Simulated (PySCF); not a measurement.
Several orderings of computed values.

All species are isolated and taken at one optimised geometry, non-relativistic unless stated. Electronic properties by PySCF.

Dipoles, sizes and rotational constants follow the conformer. The torsions of the flexible species, by atom-mapped SMILES:
- `[CH3:1][O:2][C@:3]([CH3:4])([F:5])[C:6]([F:7])([F:8])[F:9]`: C1–O2–C3–C4 180°, O2–C3–C6–F7 -166°
- `[CH2:1]=[CH:2][C@:3]1([C:4](=[CH2:5])[CH3:6])[CH2:7][SiH2:8]1`: C1–C2–C3–C4 168°, C2–C3–C4–C5 -108°
- `[CH3:1][S:2][Si@@H:3]1[C@@H:4]([CH:5]=[O:6])[C@@H:7]1[O:8][SiH3:9]`: C1–S2–Si3–C4 102°, Si3–C4–C5–O6 -123°, C4–C7–O8–Si9 71°
- `[CH3:1][S@:2](=[O:3])[CH2:4][O:5][SiH2:6][C:7]#[C:8][SiH3:9]`: C1–S2–C4–O5 -68°, S2–C4–O5–Si6 -62°, C4–O5–Si6–C7 -52°
- `[CH3:1][S:2][Si@@H:3]1[C@H:4]([CH:5]=[O:6])[C@H:7]1[O:8][SiH3:9]`: C1–S2–Si3–C4 157°, Si3–C4–C5–O6 124°, C4–C7–O8–Si9 -74°
- `[CH3:1]/[C:2](=[C:3](\[SiH3:4])[CH2:5][Cl:6])[CH:7]([Cl:8])[Cl:9]`: C2–C3–C5–Cl6 75°, C1–C2–C7–Cl8 -77°
- `[CH3:1][O:2][C@@H:3]([F:4])[CH2:5][C:6]([F:7])([F:8])[F:9]`: C1–O2–C3–F4 67°, O2–C3–C5–C6 166°, C3–C5–C6–F7 -55°
- `[F:1][CH2:2][O:3][C@@H:4]([F:5])[CH2:6][CH:7]([F:8])[F:9]`: F1–C2–O3–C4 69°, C2–O3–C4–F5 69°, O3–C4–C6–C7 -179°, C4–C6–C7–F8 -67°
- `[F:1][CH2:2][C@H:3]([F:4])[CH2:5][O:6][CH:7]([F:8])[F:9]`: F1–C2–C3–F4 -175°, C2–C3–C5–O6 -160°, C3–C5–O6–C7 81°, C5–O6–C7–F8 -84°
- `[CH3:1][C@@H:2]([F:3])[C@@H:4]([F:5])[O:6][CH:7]([F:8])[F:9]`: C1–C2–C4–F5 44°, C2–C4–O6–C7 171°, C4–O6–C7–F8 95°
- `[F:1][CH2:2][CH2:3][CH2:4][O:5][C:6]([F:7])([F:8])[F:9]`: F1–C2–C3–C4 68°, C2–C3–C4–O5 68°, C3–C4–O5–C6 176°, C4–O5–C6–F7 59°

The conformers of `O=C1C[C@H](S[SiH3])OC[SiH2]1`, `C/C=C/[Si@@H]1C[SiH2][SiH2][Si@@H]1F` and `C[C@@H]1CC(=O)O[Si@H]1S[SiH3]` aren't listed.

Problem. Rank by dipole moment, highest first (PBE0/pcSseg-1 at GFN2-xTB geometries).
A. `CS[Si@@H]1[C@@H](C=O)[C@@H]1O[SiH3]`
B. `CS[Si@@H]1[C@H](C=O)[C@H]1O[SiH3]`
C. `C=C[C@]1(C(=C)C)C[SiH2]1`
D. `CO[C@](C)(F)C(F)(F)F`
E. `C[S@](=O)CO[SiH2]C#C[SiH3]`

Solution. B (4.54 D), A (4.32 D), E (2.91 D), D (1.36 D), C (0.82 D).

Problem. By how much do the two ends of that ranking differ?

Solution. By 3.72 D, between `CS[Si@@H]1[C@H](C=O)[C@H]1O[SiH3]` and `C=C[C@]1(C(=C)C)C[SiH2]1`.

Problem. Rank by HOMO–LUMO gap, lowest first (PBE0/pcSseg-1 at GFN2-xTB geometries).
A. `CS[Si@@H]1[C@@H](C=O)[C@@H]1O[SiH3]`
B. `[Si@@H]1(SC)[C@H](C=O)[C@H]1O[SiH3]`
C. `O=C1C[C@@H](C)[Si@@H](O1)S[SiH3]`
D. `CO[C@](C)(F)C(F)(F)F`
E. `O=C1C[C@H](S[SiH3])OC[SiH2]1`
F. `C/C=C/[Si@@H]1C[SiH2][SiH2][Si@@H]1F`
G. `C/C(=C(/CCl)[SiH3])C(Cl)Cl`
H. `[SiH3]C#C[SiH2]OC[S@@](=O)C`

Solution. E (5.34 eV), H (5.49 eV), F (5.65 eV), A (5.78 eV), B (5.90 eV), G (6.10 eV), C (6.90 eV), D (10.65 eV).

Problem. By how much do the two ends of that ranking differ?

Solution. By 5.31 eV, between `CO[C@](C)(F)C(F)(F)F` and `O=C1C[C@H](S[SiH3])OC[SiH2]1`.

Problem. Rank by smallest rotational constant, lowest first (GFN2-xTB).
A. `CS[Si@@H]1[C@@H](C=O)[C@@H]1O[SiH3]`
B. `[SiH2]1[C@](C(=C)C)(C=C)C1`
C. `CO[C@@H](F)CC(F)(F)F`
D. `CS[Si@@H]1[C@H](C=O)[C@H]1O[SiH3]`
E. `CO[C@](C)(F)C(F)(F)F`
F. `C[S@](=O)CO[SiH2]C#C[SiH3]`
G. `FCO[C@@H](F)CC(F)F`
H. `FC[C@H](F)COC(F)F`

Solution. F (0.346 GHz), D (0.417 GHz), A (0.479 GHz), G (0.672 GHz), H (0.743 GHz), C (0.804 GHz), B (1.212 GHz), E (1.349 GHz).

Problem. Rank by electronic spatial extent ⟨r²⟩ about the centre of nuclear charge, highest first (B3LYP/def2-SVPD at GFN2-xTB geometries).
A. `FC[C@H](F)COC(F)F`
B. `FCO[C@@H](F)CC(F)F`
C. `C(F)(F)O[C@@H]([C@@H](C)F)F`
D. `F[C@H](OC)CC(F)(F)F`
E. `FCCCOC(F)(F)F`

Solution. B (1578 bohr²), E (1484 bohr²), A (1455 bohr²), C (1438 bohr²), D (1394 bohr²).

Problem. Give the two extremes of that set in Å².

Solution. `CO[C@@H](F)CC(F)(F)F`: 390 Å²; `FCO[C@@H](F)CC(F)F`: 442 Å².

Problem. Rank by lowest singlet excitation, lowest first (TDDFT B3LYP/def2-SVPD at GFN2-xTB geometries).
A. `FCO[C@@H](F)CC(F)F`
B. `C[C@@H](F)[C@@H](F)OC(F)F`
C. `FCCCOC(F)(F)F`
D. `FC[C@H](F)COC(F)F`

Solution. D (8.22 eV), C (8.62 eV), A (8.74 eV), B (8.88 eV).

Problem. By how much do the two ends of that ranking differ?

Solution. By 0.66 eV, between `C[C@@H](F)[C@@H](F)OC(F)F` and `FC[C@H](F)COC(F)F`.

Problem. Rank by HOMO energy, highest first (PBE0/pcSseg-1 at GFN2-xTB geometries).
A. `C/C(=C(\[SiH3])CCl)C(Cl)Cl`
B. `C/C=C/[Si@@H]1C[SiH2][SiH2][Si@@H]1F`
C. `C=C[C@]1(C(=C)C)C[SiH2]1`
D. `C[S@](=O)CO[SiH2]C#C[SiH3]`
E. `CS[Si@@H]1[C@@H](C=O)[C@@H]1O[SiH3]`
F. `O=C1C[C@H](S[SiH3])OC[SiH2]1`
G. `CO[C@](C)(F)C(F)(F)F`

Solution. C (-6.16 eV), D (-6.64 eV), F (-6.82 eV), E (-6.93 eV), B (-7.17 eV), A (-7.77 eV), G (-8.79 eV).

Problem. Give the two extremes of that set in hartree.

Solution. `CO[C@](C)(F)C(F)(F)F`: -0.323 Eh; `C=C[C@]1(C(=C)C)C[SiH2]1`: -0.226 Eh.

Wall time of the runs: PBE0/pcSseg-1 NMR shielding (9 runs, 15 to 22 atoms), 34 s to 1.9 min each; TDDFT B3LYP/def2-SVPD (5 runs, 15 atoms), 92 s to 1.9 min each. They ran on one thread of Arm Neoverse N1 or Arm Neoverse V1. This isn't a like-for-like benchmark. The hosts were shared, so the times are rough.
